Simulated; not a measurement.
Gas-phase electronic energies from the program, PBE0-D4/def2-TZVP geometries. CCSD(T)/CBS is the MP2 limit (def2-TZVPP, def2-QZVPP) plus CCSD(T) − MP2 in def2-TZVPP, frozen cores. For Ge outer-core shells are correlated without core-valence functions, which leaves a few kJ/mol of doubt a bond. Scalar relativity is left out up to krypton. One conformer a species, not always the lowest.

Consider the formal exchange of groups at the Si–Ge bond: `[GeH3][SiH]1CS1` + `NC#CO` → `N[SiH]1CS1` + `OC#[C][GeH3]`.

```json
{"species": "`[GeH3][SiH]1CS1`", "CCSD(T)/CBS(def2) energy (Eh)": "-2804.62548"}
{"species": "`NC#CO`", "CCSD(T)/CBS(def2) energy (Eh)": "-207.68085"}
{"species": "`N[SiH]1CS1`", "CCSD(T)/CBS(def2) energy (Eh)": "-782.65285"}
{"species": "`OC#[C][GeH3]`", "CCSD(T)/CBS(def2) energy (Eh)": "-2229.70457"}
```

(1) Work out ΔE.

Largest T1 diagnostic among the species: 0.013.

Answers

(1) ΔE = (-782.65285) + (-2229.70457) − (-2804.62548) − (-207.68085) = -0.05109 Eh = -1.39 eV.

From PBE to PBE0 (25 % exact exchange), in def2-TZVPP and without D4, ΔE moves by −0.09 eV.

Wall-clock times of runs on species here (7 to 10 atoms): PBE0-D4/def2-TZVPP single point (4 runs), 1.1 to 4.5 s each on 2 to 4 threads; PBE0-D4/def2-TZVP vibrational analysis (3 runs), 39 s to 2.7 min each on 2 threads. They ran on various Arm Neoverse and Intel Xeon processors. The hosts were shared with other jobs. The program was a development build.
